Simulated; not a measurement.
Results of a calculation; reference values are marked as such.
Ho I, configuration [Xe] 4f11 6s2. Level of theory: scalar-relativistic Kohn-Sham, revPBE, spin-polarised, spherical densities, finite nucleus; open shells are filled with parallel spins first (spin-orbit coupling, left out, can overturn this in heavy ions); Fermi nuclear charge, rms radius 5.2022 fm (a radial shooting solver on a logarithmic mesh with Libxc functionals).

Local quantities along the radius. ELF = 1/(1 + alpha^2) is the electron localisation function; alpha = (tau - tau_W)/tau_unif compares the Pauli kinetic energy density with that of the uniform gas (summed over spins); r v_xc is r times the local exchange-correlation potential of spin up (hartree bohr). tau is taken from the large components.

| r (bohr) | ELF | alpha | r v_xc |
|---|---|---|---|
| 0.001427 | 0.999 | 0.02505 | -0.1443 |
| 0.001981 | 0.999 | 0.02749 | -0.1716 |
| 0.002728 | 0.999 | 0.03171 | -0.2076 |
| 0.003787 | 0.998 | 0.03932 | -0.2544 |
| 0.005215 | 0.997 | 0.05289 | -0.3091 |
| 0.007239 | 0.994 | 0.08042 | -0.3719 |
| 0.01005 | 0.980 | 0.1418 | -0.4351 |
| 0.01384 | 0.922 | 0.2904 | -0.4871 |
| 0.01921 | 0.683 | 0.6815 | -0.5199 |
| 0.02646 | 0.367 | 1.314 | -0.5373 |
| 0.03673 | 0.392 | 1.245 | -0.6180 |
| 0.05058 | 0.666 | 0.7082 | -0.7851 |
| 0.07021 | 0.724 | 0.6169 | -0.8959 |
| 0.09747 | 0.428 | 1.155 | -0.8910 |
| 0.1342 | 0.415 | 1.187 | -0.9853 |
| 0.1863 | 0.724 | 0.6176 | -1.213 |
| 0.2566 | 0.533 | 0.9354 | -1.152 |
| 0.3562 | 0.277 | 1.616 | -1.089 |
| 0.4906 | 0.698 | 0.6570 | -1.403 |
| 0.681 | 0.584 | 0.8445 | -1.359 |
| 0.9453 | 0.331 | 1.423 | -1.164 |
| 1.302 | 0.530 | 0.9421 | -1.157 |
| 1.807 | 0.483 | 1.035 | -0.9892 |
| 2.489 | 0.132 | 2.569 | -0.7141 |
| 3.455 | 0.265 | 1.667 | -0.6908 |
| 4.758 | 0.889 | 0.3530 | -0.6840 |
| 6.605 | 0.960 | 0.2039 | -0.4586 |
| 9.169 | 0.814 | 0.4774 | -0.3789 |
| 12.63 | 0.042 | 4.800 | -0.1598 |

On this mesh the ELF has minima near r = 0.031, 0.11, 0.30, 0.95, 2.9 bohr, which separate the shells, and maxima near 0.060 (0.74), 0.19 (0.72), 0.58 (0.70), 1.5 (0.58), 6.6 (0.96).

The run behind this took 0.42 s on one thread (processor not recorded).
